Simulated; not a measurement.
Harmonic frequencies (cm⁻¹) at PBE0-D4/def2-TZVP from the program: 166, 212, 249, 372, 442, 488, 643, 696, 768, 791, 867, 881, 926, 958, 999, 1007, 1053, 1071, 1104, 1138, 1209, 1256, 1277, 1325, 1410, 1468, 1469, 1607, 2514, 3012, 3078, 3100, 3170, 3202, 3504, 3599.

Each molecule was computed in one conformer, which needn't be the lowest.

(1) Which molecule is it?
A. `CB[C@@H]1O[C@@H]1N`
B. `C/N=C(\C)BO`
C. `B/C=C(\O)CN`
D. `B[CH](B)[AlH2]`

## Answers

(1) A.

Wall times of runs on species here: PBE0-D4/def2-TZVP vibrational analysis (4 runs), 3 to 4.2 min each. They ran on 2 to 4 threads of various Arm Neoverse and Intel Xeon processors. Shared hosts; development build.
